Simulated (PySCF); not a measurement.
A series of related molecules.

All values: PBE0/pcSseg-1 (PySCF) at GFN2-xTB geometries, gas phase, one conformer each.

Problem. Rank by the highest IAO charge on any atom, highest value first.
A. `C#C[SiH2]/C(C=C)=C/SC`
B. `C#C[SiH2]/C(C)=C\SC`
C. `C#C[SiH2]/C(=C/SC)C(C)=O`

Solution. C (+0.788 e), A (+0.769 e), B (+0.753 e).

Problem. Rank by HOMO–LUMO gap, highest first.
A. `C#C[SiH2]/C(=C/SC)C(C)=O`
B. `C#C[SiH2]/C(C)=C\SC`
C. `C#C[SiH2]/C(=C/SC)CC#N`
D. `C#C[SiH2]/C(=C\SC)S[SiH3]`
E. `S(C)/C=C(\C(C)=S)[SiH2]C#C`
F. `CS/C=C(/C(Cl)Cl)[SiH2]C#C`

Solution. C (5.94 eV), B (5.78 eV), F (5.63 eV), D (5.47 eV), A (5.15 eV), E (3.92 eV).

All values together:

```
                   SMILES                      change     formula  μ (D)  HOMO (eV)  LUMO (eV)  lowest IAO charge (e)  highest IAO charge (e)  lowest Hirshfeld charge (e)  highest Hirshfeld charge (e)
         C#C[SiH2]/C=C/SC                      parent     C5H8SSi   1.42      -6.48      -0.40             -0.511 (C)             +0.793 (Si)                   -0.168 (C)                   +0.355 (Si)
C#C[SiH2]/C(=C\SC)S[SiH3]    H on C replaced by SSiH3  C5H10S2Si2   2.53      -6.33      -0.85             -0.503 (C)             +0.763 (Si)                   -0.156 (C)                   +0.335 (Si)
    C#C[SiH2]/C(C#C)=C\SC  H on C replaced by ethynyl     C7H8SSi   2.48      -6.18      -1.14             -0.504 (C)             +0.783 (Si)                   -0.159 (C)                   +0.351 (Si)
     C#C[SiH2]/C(=C/SC)CO    H on C replaced by CH2OH   C6H10OSSi   3.00      -6.33      -0.33             -0.538 (O)             +0.774 (Si)                   -0.208 (O)                   +0.335 (Si)
 C#C[SiH2]/C(=C/SC)C(C)=S  H on C replaced by C(S)CH3   C7H10S2Si   5.48      -6.44      -2.51             -0.508 (C)             +0.757 (Si)                   -0.152 (C)                   +0.306 (Si)
   C#C[SiH2]/C(=C/SC)CC#N    H on C replaced by CH2CN    C7H9NSSi   5.26      -6.65      -0.71             -0.502 (C)             +0.779 (Si)                   -0.229 (N)                   +0.354 (Si)
C#C[SiH2]/C(=C\SC)C(Cl)Cl    H on C replaced by CHCl2  C6H8Cl2SSi   4.10      -6.63      -0.99             -0.504 (C)             +0.753 (Si)                   -0.162 (C)                   +0.319 (Si)
    C#C[SiH2]/C(C=C)=C/SC    H on C replaced by vinyl    C7H10SSi   1.75      -6.08      -1.01             -0.504 (C)             +0.769 (Si)                   -0.154 (C)                   +0.349 (Si)
     C#C[SiH2]/C(=C\SC)CC     H on C replaced by C2H5    C7H12SSi   2.11      -6.10      -0.35             -0.501 (C)             +0.744 (Si)                   -0.144 (C)                   +0.336 (Si)
 C#C[SiH2]/C(=C/SC)C(C)=O    H on C replaced by COCH3   C7H10OSSi   5.17      -6.89      -1.73             -0.506 (C)             +0.788 (Si)                   -0.220 (O)                   +0.330 (Si)
      C#C[SiH2]/C(C)=C\SC      H on C replaced by CH3    C6H10SSi   2.10      -6.08      -0.30             -0.501 (C)             +0.753 (Si)                   -0.148 (C)                   +0.337 (Si)
```

Conformers: `[CH:1]#[C:2][SiH2:3]/[CH:4]=[CH:5]/[S:6][CH3:7]` with C2–Si3–C4–C5 107°, C4–C5–S6–C7 0°; `[CH:1]#[C:2][SiH2:3]/[C:4](=[CH:5]\[S:6][CH3:7])[S:8][SiH3:9]` with C2–Si3–C4–C5 -80°, C4–C5–S6–C7 -175°, Si3–C4–S8–Si9 -82°; `[CH:1]#[C:2][SiH2:3]/[C:4]([C:5]#[CH:6])=[CH:7]\[S:8][CH3:9]` with C2–Si3–C4–C5 -100°, C4–C7–S8–C9 178°; `[CH:1]#[C:2][SiH2:3]/[C:4](=[CH:5]/[S:6][CH3:7])[CH2:8][OH:9]` with C2–Si3–C4–C5 -10°, C4–C5–S6–C7 174°, Si3–C4–C8–O9 24°, C4–C8–O9–H 71°; `[CH:1]#[C:2][SiH2:3]/[C:4](=[CH:5]/[S:6][CH3:7])[C:8]([CH3:9])=[S:10]` with C2–Si3–C4–C5 0°, C4–C5–S6–C7 180°, Si3–C4–C8–C9 180°; `[CH:1]#[C:2][SiH2:3]/[C:4](=[CH:5]/[S:6][CH3:7])[CH2:8][C:9]#[N:10]` with C2–Si3–C4–C5 -9°, C4–C5–S6–C7 -176°, Si3–C4–C8–C9 73°; `[CH:1]#[C:2][SiH2:3]/[C:4](=[CH:5]\[S:6][CH3:7])[CH:8]([Cl:9])[Cl:10]` with C2–Si3–C4–C5 -77°, C4–C5–S6–C7 179°, Si3–C4–C8–Cl9 67°; `[CH:1]#[C:2][SiH2:3]/[C:4]([CH:5]=[CH2:6])=[CH:7]/[S:8][CH3:9]` with C2–Si3–C4–C5 -62°, Si3–C4–C5–C6 3°, C4–C7–S8–C9 180°; `[CH:1]#[C:2][SiH2:3]/[C:4](=[CH:5]\[S:6][CH3:7])[CH2:8][CH3:9]` with C2–Si3–C4–C5 166°, C4–C5–S6–C7 -178°, Si3–C4–C8–C9 -70°; `[CH:1]#[C:2][SiH2:3]/[C:4](=[CH:5]/[S:6][CH3:7])[C:8]([CH3:9])=[O:10]` with C2–Si3–C4–C5 0°, C4–C5–S6–C7 180°, Si3–C4–C8–C9 -179°; `[CH:1]#[C:2][SiH2:3]/[C:4]([CH3:5])=[CH:6]\[S:7][CH3:8]` with C2–Si3–C4–C5 -13°, C4–C6–S7–C8 -179°.

Problem. Give the shifts from the parent, `C#C[SiH2]/C=C/SC`.

Solution. 
```csv
SMILES,change in μ (D),change in HOMO (eV),change in LUMO (eV)
C#C[SiH2]/C(=C\SC)S[SiH3],+1.11,+0.15,-0.45
C#C[SiH2]/C(C#C)=C\SC,+1.06,+0.30,-0.74
C#C[SiH2]/C(=C/SC)CO,+1.58,+0.15,+0.07
C#C[SiH2]/C(=C/SC)C(C)=S,+4.06,+0.04,-2.11
C#C[SiH2]/C(=C/SC)CC#N,+3.84,-0.17,-0.31
C#C[SiH2]/C(=C\SC)C(Cl)Cl,+2.68,-0.15,-0.59
C#C[SiH2]/C(C=C)=C/SC,+0.33,+0.40,-0.61
C#C[SiH2]/C(=C\SC)CC,+0.69,+0.38,+0.05
C#C[SiH2]/C(=C/SC)C(C)=O,+3.75,-0.41,-1.33
C#C[SiH2]/C(C)=C\SC,+0.68,+0.40,+0.10
```

Cost: 11 timed runs behind this (PBE0/pcSseg-1 NMR shielding; inputs of 15 to 21 atoms) needed 29 to 85 s of wall time each (median 51 s), on one thread of Arm Neoverse V2. The hosts were shared, so the times are rough.
